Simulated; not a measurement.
The numbers below are computed, except where a source is named.
Fr II, configuration [Hg] 6p5.75 7p0.25 (fractional occupations, a model configuration).

Code: a radial shooting solver on a logarithmic mesh with Libxc functionals. Model: Dirac Kohn-Sham, PBE, spin-unpolarised, spherical densities, point nucleus; open shells fill j = l - 1/2 first.

Energy parts (eV):
total: -662011.93
kinetic: 789961.43
electron-nucleus: -1690557.77
Hartree: 250362.57
exchange-correlation: -11778.16

Orbitals (lengths in bohr, moments of r in powers of bohr; r(max) is where P^2 peaks):
orbital  occ.  eigenvalue (eV)      <r>    r(max)       <r^4>  small-component weight
1s1/2       2        -101218.1  0.01479  0.008939   2.618e-07                1.12e-01
2s1/2       2        -18502.45  0.06144   0.05273  0.00003655                2.61e-02
2p1/2       2        -17804.13  0.05011   0.03815  0.00002126                2.62e-02
2p3/2       4        -14893.89  0.05967   0.04646  0.00003695                2.26e-02
3s1/2       2        -4567.858   0.1598    0.1485    0.001308                8.88e-03
3p1/2       2        -4252.043   0.1506    0.1380    0.001122                8.83e-03
3p3/2       4        -3591.647   0.1679    0.1546    0.001681                7.78e-03
3d3/2       4        -3083.170   0.1453    0.1195    0.001082                7.67e-03
3d5/2       6        -2945.628   0.1505    0.1239    0.001218                7.40e-03
4s1/2       2        -1109.854   0.3499    0.3321     0.02751                3.14e-03
4p1/2       2        -970.2965   0.3495    0.3287     0.02851                3.04e-03
4p3/2       4        -803.2397   0.3849    0.3617     0.04156                2.64e-03
4d3/2       4        -578.5799   0.3850    0.3509     0.04556                2.43e-03
4d5/2       6        -547.5146   0.3960    0.3606     0.05075                2.33e-03
4f5/2       6        -253.8551   0.3944    0.3122     0.06265                1.98e-03
4f7/2       8        -246.2370   0.4002    0.3165     0.06619                1.94e-03
5s1/2       2        -227.3473   0.7505    0.7049      0.5620                9.32e-04
5p1/2       2        -176.1837   0.7893    0.7314      0.7093                8.42e-04
5p3/2       4        -140.4062   0.8719    0.8045       1.059                7.10e-04
5d3/2       4         -66.7829    1.016    0.8933       2.180                5.23e-04
5d5/2       6         -61.8178    1.049    0.9193       2.486                4.94e-04
6s1/2       2         -34.6948    1.759     1.581       17.62                1.93e-04
6p1/2       2         -21.8705    2.031     1.774       33.24                1.43e-04
6p3/2    3.75         -17.1710    2.303     1.995       55.49                1.11e-04
7p1/2    0.25          -4.3917    5.885     5.160        2250                1.72e-05
7p3/2       0          -3.9063    6.505     5.776        3283                1.44e-05

The highest occupied level is 7p1/2 at -4.392 eV. The density falls to 0.001 e/bohr^3 at r = 4.26 bohr. Summed over all electrons, <r^2> = 72.95 bohr^2, which gives a Langevin (diamagnetic) susceptibility term of -57.8 x 10^-6 cm^3/mol.

Cost: the run behind this took 0.28 s (wall time) on one thread of Arm Neoverse N1. The host was shared, so the time is rough.
